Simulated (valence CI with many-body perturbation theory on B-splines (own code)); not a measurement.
The numbers below are computed, except where a source is named.
# Hyperfine factors and g values of Lr⁷²⁺

Method: configuration interaction combined with many-body perturbation theory (CI+MBPT): three valence electrons over a frozen Dirac-Fock core [Ar] 3d10, a basis of 11 s, 11 p, 10 d, 8 f, 5 g, 2 h functions for each j, with the one-electron correlation potential Σ1, the two-electron term Σ2, the three-electron term Σ3, Breit, model QED; selected CI, second order for the rest, scaled by the run's own slope (own B-spline code, finite nucleus).

No measured spectrum was set against this ion. As an estimate, large intervals hold to a few tenths of a per cent, small ones and those within an open d or f shell to about a per cent.

A/g_I is the dipole constant over the nuclear g factor μ/I (μ in nuclear magnetons, uniformly magnetised nucleus), B/Q the quadrupole constant per barn. Both hold the static response of the core; the bare values leave it out. Large factors of s and p1/2 electrons are usually good to 5 to 10 %; those of open d and f shells near neutrality can be off by tens of per cent, and small factors of p3/2, d and f electrons come from cancelling terms and can be off by a factor of two or in sign, in half-filled shells by more. B is blank for J = 1/2, where it vanishes, and for nearly pure S terms. Energies count from the lowest level.

Levels are named by their leading jj configuration (3d3/2^4 stands for four electrons in 3d with j = 3/2), which in mixed levels can hold well under half, so a name can repeat and another be missing. Letters in brackets count levels of one name in rising energy.

```csv
Level,E (eV),g,A/g_I (MHz),A/g_I bare,B/Q (MHz/b),B/Q bare
(4s^2 4p1/2) J=1/2,0.0,0.648,4460000,4360000,,
(4s 4p1/2^2) J=1/2,182.9,2.041,1.15e+07,1.12e+07,,
(4s^2 4p3/2) J=3/2,591.7,1.322,223000,214000,505000,494000
(4s 4p1/2 4p3/2) J=3/2 [a],751.1,1.618,2230000,2170000,414000,404000
(4s 4p1/2 4p3/2) J=5/2,765.5,1.327,3310000,3230000,448000,438000
(4s 4p1/2 4p3/2) J=3/2 [b],783.5,1.012,319000,309000,238000,233000
(4s 4p1/2 4p3/2) J=1/2,786.4,1.298,-4920000,-4800000,,
(4s^2 4d3/2) J=3/2,863.6,0.799,83100,84500,97300,96500
(4p1/2^2 4p3/2) J=3/2,965.3,1.308,268000,258000,475000,465000
(4s^2 4d5/2) J=5/2,974.9,1.191,64000,64200,92500,90900
(4s 4p1/2 4d3/2) J=3/2 [a],1009.1,0.513,-903000,-879000,92900,91800
(4s 4p1/2 4d3/2) J=5/2,1023.0,1.011,3240000,3160000,66000,65900
(4s 4p1/2 4d3/2) J=1/2,1043.8,0.421,-5120000,-4990000,,
(4s 4p1/2 4d3/2) J=3/2 [b],1048.2,1.239,3100000,3020000,63100,62100
(4s 4p1/2 4d5/2) J=5/2 [a],1136.1,1.355,1020000,994000,89000,87400
(4s 4p1/2 4d5/2) J=7/2,1147.5,1.230,2290000,2230000,46200,45700
(4s 4p1/2 4d5/2) J=5/2 [b],1156.7,1.032,209,3230,92500,90800
(4s 4p1/2 4d5/2) J=3/2,1159.1,1.117,-3040000,-2960000,47000,46300
(4p1/2^2 4d3/2) J=3/2,1218.2,0.782,114000,112000,94600,93800
(4s^2 4f5/2) J=5/2,1248.6,0.847,18300,21100,31100,28100
(4s^2 4f7/2) J=7/2,1285.4,1.134,36200,37100,32400,27500
(4p1/2^2 4d5/2) J=5/2,1343.0,1.189,21800,25600,76500,75200
(4s 4p3/2^2) J=5/2,1350.2,1.441,2460000,2390000,60700,59400
(4s 4p3/2^2) J=1/2,1377.3,1.957,1.15e+07,1.12e+07,,
(4s 4p3/2^2) J=3/2,1381.7,1.186,-2040000,-1990000,-50700,-49700
(4s 4p1/2 4f5/2) J=5/2 [a],1408.1,0.698,-662000,-643000,28600,25700
(4s 4p1/2 4f5/2) J=7/2,1419.9,0.991,2260000,2200000,-7760,-9830
(4s 4p1/2 4f5/2) J=5/2 [b],1427.5,1.062,1560000,1520000,52400,49600
(4s 4p1/2 4f5/2) J=3/2,1428.4,0.652,-3130000,-3050000,3680,2340
(4s 4p1/2 4f7/2) J=7/2 [a],1447.6,1.220,505000,495000,24200,19500
(4s 4p1/2 4f7/2) J=9/2,1459.6,1.178,1780000,1740000,-19800,-23500
(4s 4p1/2 4f7/2) J=7/2 [b],1463.5,1.051,63300,64500,59700,54800
(4s 4p1/2 4f7/2) J=5/2,1466.0,1.065,-2160000,-2100000,3220,-5.46
(4p1/2 4p3/2^2) J=3/2,1549.8,1.446,-578000,-567000,15200,14800
(4p1/2 4p3/2^2) J=5/2,1551.5,1.180,1130000,1100000,12500,12200
(4p1/2 4p3/2^2) J=1/2,1564.9,0.655,4510000,4390000,,
(4p1/2^2 4f5/2) J=5/2,1614.2,0.969,553000,540000,76000,72600
(4s 4p3/2 4d3/2) J=3/2 [a],1614.6,1.271,1180000,1150000,-194,-972
(4s 4p3/2 4d3/2) J=1/2 [a],1614.9,2.207,5350000,5210000,,
(4s 4p3/2 4d3/2) J=5/2 [a],1616.4,1.098,1030000,1000000,145000,141000
```

The run behind this took 72 s (wall time) on one thread of Intel Xeon 6975P-C (Granite Rapids). The host was shared, so the time is rough.
